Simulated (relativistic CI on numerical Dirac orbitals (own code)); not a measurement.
# Level scheme of At59+

Calculated at this level of theory: Dirac-Coulomb-Breit CI, orbitals from a KLI potential per configuration, a model potential for QED, unscaled Slater integrals (own radial code, finite nucleus).

Configuration list (outside the closed core [Ne]): 3s2 3p6 3d8, 3s2 3p5 3d9, 3s2 3p4 3d10, 3s 3p6 3d9, 3p6 3d10, 3s 3p5 3d10, 3s2 3p6 3d7 4s, 3s2 3p6 3d7 4p, 3s2 3p4 3d9 4s, 3s2 3p6 3d7 4d, 3s2 3p4 3d9 4p, 3s2 3p5 3d8 4s, 3s2 3p6 3d7 4f, 3s2 3p4 3d9 4d, 3s2 3p5 3d8 4p, 3s 3p5 3d9 4s. Levels of other configurations are missing.

```csv
No.,Configuration,Term,J,E (10³ cm⁻¹),%,Lifetime (s),jj configuration (%)
41,3d7(4F) 4s,5F,4,19981.9,73,6.63e-11,3d3/2^3 3d5/2^4 4s (99)
42,3d7(4F) 4s,3F,3,20004.4,46,2.49e-11,3d3/2^3 3d5/2^4 4s (100)
43,3d7(4F) 4s,5F,5,20043.2,38,6.04e-11,3d3/2^3 3d5/2^4 4s (99)
44,3d7(2P) 4p,3P°,1,20046.3,30,1.11e-11,3d5/2^3 4p1/2 (99)
45,3d7(2P) 4p,3D°,2,20053.3,29,1.69e-11,3d5/2^3 4p1/2 (99)
46,3d7(4F) 4s,3F,4,20065.6,38,2.28e-11,3d3/2^3 3d5/2^4 4s (99)
47,3d7(2D) 4s,3D,1,20090.5,27,3.64e-11,3d3/2^3 3d5/2^4 4s (99)
48,3d7(4P) 4s,5P,2,20090.9,33,3.02e-11,3d3/2^3 3d5/2^4 4s (100)
49,3d7(4P) 4s,5P,3,20101.9,55,6.74e-11,3d3/2^3 3d5/2^4 4s (99)
50,3d7(2D) 4p,3P°,2,20117.6,28,6.74e-12,3d5/2^3 4p1/2 (98)
51,3d7(2H) 4s,3H,6,20124.7,100,4.99e-11,3d3/2^3 3d5/2^4 4s (100)
52,3d7(2P) 4s,3P,1,20125.8,47,2.41e-11,3d3/2^3 3d5/2^4 4s (100)
53,3d7(2D) 4p,3F°,3,20128.1,27,1.01e-11,3d5/2^3 4p1/2 (98)
54,3d7(4P) 4s,3P,2,20136.9,48,1.75e-11,3d3/2^3 3d5/2^4 4s (99)
55,3d7(2P) 4s,3P,0,20140.7,100,1.90e-11,3d3/2^3 3d5/2^4 4s (100)
56,3d7(2H) 4s,1H,5,20144.3,59,2.45e-11,3d3/2^3 3d5/2^4 4s (100)
57,3d7(2F) 4s,3F,4,20207.4,60,3.51e-11,3d3/2^3 3d5/2^4 4s (99)
58,3d7(2F) 4s,3F,3,20213.4,42,2.96e-11,3d3/2^3 3d5/2^4 4s (99)
59,3d7(2F) 4s,1F,3,20249.2,38,2.65e-11,3d3/2^3 3d5/2^4 4s (99)
60,3d7(2F) 4s,3F,2,20251.3,60,2.50e-11,3d3/2^3 3d5/2^4 4s (99)
61,3d7(2D) 4s,3D,1,20425.6,89,1.94e-11,3d3/2^3 3d5/2^4 4s (99)
62,3d7(2D) 4s,3D,2,20435.7,53,1.48e-11,3d3/2^3 3d5/2^4 4s (99)
63,3d7(4F) 4p,5F°,3,20965.9,31,1.87e-13,3d3/2^3 3d5/2^4 4p1/2 (99)
64,3d7(4F) 4p,5G°,4,20971.4,36,6.31e-13,3d3/2^3 3d5/2^4 4p1/2 (100)
65,3d7(2H) 4p,3I°,5,21030.6,28,8.12e-13,3d3/2^3 3d5/2^4 4p1/2 (99)
66,3d7(4F) 4p,5D°,4,21038.4,24,7.63e-14,3d3/2^3 3d5/2^4 4p1/2 (99)
67,3d7(2D) 4p,3F°,2,21067.5,30,4.75e-13,3d3/2^3 3d5/2^4 4p1/2 (99)
68,3d7(2D) 4p,3D°,1,21067.7,38,3.10e-13,3d3/2^3 3d5/2^4 4p1/2 (99)
69,3d7(4P) 4p,5P°,2,21075.0,21,8.95e-13,3d3/2^3 3d5/2^4 4p1/2 (99)
70,3d7(2P) 4p,3P°,0,21087.1,43,1.75e-11,3d3/2^3 3d5/2^4 4p1/2 (100)
```

Energies count from the lowest computed level; ° marks odd parity; lifetimes are radiative, by E1, M1, E2, M2 decay to levels of this space only. Percentages are summed over parent terms; the parents shown are those of the largest component, closed shells are left out there. Filled j subshells are mostly left out of the jj labels.

The mean weight of the leading LS term, summed over parents, in these 30 levels is 46 %, and that of the leading jj configuration (from the same eigenvectors) 99 %, so jj coupling describes them better and the LS labels are nominal.

At this charge energies of transitions that change n are usually good to better than 1 %, and those within a shell (Δn = 0) to a few per cent.

LS names give the leading component of a level, which can be under half, so a name can repeat, a term be missing and a line seem to break the LS rules.

Timing: the run behind this took 1.6 s (wall time) on one thread (processor not recorded).
